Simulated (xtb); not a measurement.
Si(F)2(Cl)(vinyl) (C₂H₃ClF₂Si), SMILES C=C[Si](F)(F)Cl. All values are semi-empirical tight-binding results from xtb (GFN2-xTB unless named), good for trends rather than for accurate numbers. Coordinates come from a GFN2-xTB optimisation. The values are those of a single conformer.

Computed properties:
```
Property                                           Value
-----------------------------------------  -------------
orbital gap                                      4.71 eV
dipole moment                                     2.62 D
zero-point energy                          30.5 kcal/mol
G − E(el) at 298.15 K (modified RRHO)       9.7 kcal/mol
static polarisability (D4 model)              75.0 bohr³
solvation energy, GFN2-xTB/ALPB(water)     -0.7 kcal/mol
solvation energy, GFN2-xTB/ALPB(methanol)  -3.1 kcal/mol
```
